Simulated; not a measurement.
Q: Name a neutral molecule of C, Cl, P, Si and H with size of the dipole moment (ωB97M-V/def2-TZVPP) between 1.25 and 1.55 D and LUMO energy (B3LYP/def2-TZVPP) between -0.25 and 0.05 eV (PBE0-D4/def2-TZVP geometry).

A: `P[SiH2]CCl` (1.54 D, -0.15 eV). Other molecules can fit too; these were computed, each in one conformer that needn't be the lowest.

B3LYP here is the variant with VWN-RPA as its local correlation; programs differ in this.

Wall-clock time of a run on this molecule: PBE0-D4/def2-TZVP vibrational analysis, 3.4 min. It ran on 2 threads of Arm Neoverse V1. Shared host; development build.
